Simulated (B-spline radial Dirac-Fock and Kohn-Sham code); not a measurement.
## The B-like isoelectronic sequence (5 electrons), Z = 78 to 88

These are calculated numbers from a radial B-spline solver; the model is multi-electron Dirac-Fock with separately optimised hole states, Breit and Lamb-shift corrections added in first order. Binding energies in eV, tabulated ground configurations ([He] 2s2 2p1 throughout). No correlation.

```
  ion        1s       2s  outermost level  NIST ionisation energy
Pt⁷³⁺   87412.5  21500.8     20033.5 (2p)              21280 ± 90
Au⁷⁴⁺   89945.5  22151.1     20602.6 (2p)              21920 ± 90
Hg⁷⁵⁺         ?        ?                ?                       ?
Tl⁷⁶⁺   95156.5  23492.4     21769.5 (2p)             23250 ± 110
Pb⁷⁷⁺   97836.3  24184.0     22367.5 (2p)             23940 ± 120
Bi⁷⁸⁺  100567.0  24889.9     22975.3 (2p)             24640 ± 120
Po⁷⁹⁺  103349.0  25610.4     23593.1 (2p)             25360 ± 140
At⁸⁰⁺  106185.4  26346.2     24221.0 (2p)             26090 ± 150
Rn⁸¹⁺  109071.1  27096.6     24859.1 (2p)             26830 ± 160
Fr⁸²⁺  112015.5  27863.4     25507.6 (2p)             27590 ± 170
Ra⁸³⁺  115015.4  28646.1     26166.7 (2p)             28370 ± 190
```

Task: Fill in the row of Hg⁷⁵⁺.

Result: 1s 92526.4, 2s 22814.9, outermost 21181.2 (2p), NIST 22580 ± 100 eV.

NIST's values are for the lowest levels; a dash marks a value that is missing or belongs to another shell. Their kind here: theoretical. Where a p, d or f shell is open in either ion the computed value averages over both j values and all terms, while the table refers to the lowest levels; that difference holds spin-orbit splitting (largest in heavy or highly charged ions), term energies where several electrons share open shells, and correlation, and it can reach 10 % or more.
